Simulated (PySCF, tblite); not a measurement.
Isomers of C7H13ClOSi. Method: GFN2-xTB as coded in tblite; computed harmonic values from a numerical Hessian at the method's own geometry, unscaled. Against measured fundamentals such values can be off by several per cent, at times by over 20. Modes of hydrogen on silicon can be 10 to 20 % off. One conformer each.

Electronic energies: PBE0/pcSseg-1 single points on the GFN2-xTB geometries (PySCF, gas phase).

| SMILES | electronic energy, lowest = 0 (kcal/mol) |
| --- | --- |
| CC(C)=C(C=O)[C@H](C)[SiH2]Cl | 0.0 |
| CCO[C@@H]1C=C[C@@H](Cl)[C@H]1[SiH3] | 40.2 |
| C=C(C)/C(=C/O[SiH3])[C@@H](C)Cl | 30.4 |

Question: How do GFN2-xTB zero-point energies change the relative energies?

Answer: 
```
                             SMILES  ZPE (kcal/mol)  of it from modes above 1550 cm⁻¹  electronic (kcal/mol)  with ZPE, lowest = 0 (kcal/mol)  lowest mode (cm⁻¹)  rings
       CC(C)=C(C=O)[C@H](C)[SiH2]Cl           112.8                              58.4                    0.0                              0.0                  34      0
    C=C(C)/C(=C/O[SiH3])[C@@H](C)Cl           110.6                              58.1                   30.4                             28.2                  16      0
CCO[C@@H]1C=C[C@@H](Cl)[C@H]1[SiH3]           111.8                              54.8                   40.2                             39.2                  31      1
```

The zero-point energies span 2.2 kcal/mol, from `C=C(C)/C(=C/O[SiH3])[C@@H](C)Cl` to `CC(C)=C(C=O)[C@H](C)[SiH2]Cl`. The order is unchanged.

Question: And how do the electronic energies of GFN2-xTB itself compare?

Answer: `CC(C)=C(C=O)[C@H](C)[SiH2]Cl` 1.3; `C=C(C)/C(=C/O[SiH3])[C@@H](C)Cl` 0.0; `CCO[C@@H]1C=C[C@@H](Cl)[C@H]1[SiH3]` 24.3 kcal/mol, lowest = 0. Against the energies above, taken from the same isomer `CC(C)=C(C=O)[C@H](C)[SiH2]Cl`, the largest difference is 31.7 kcal/mol.

Wall time of the runs with 23 atoms in the input: PBE0/pcSseg-1 NMR shielding in PySCF (3 runs), 79 s to 2 min each. They ran on one thread of various Arm Neoverse processors. The hosts were shared with other jobs.
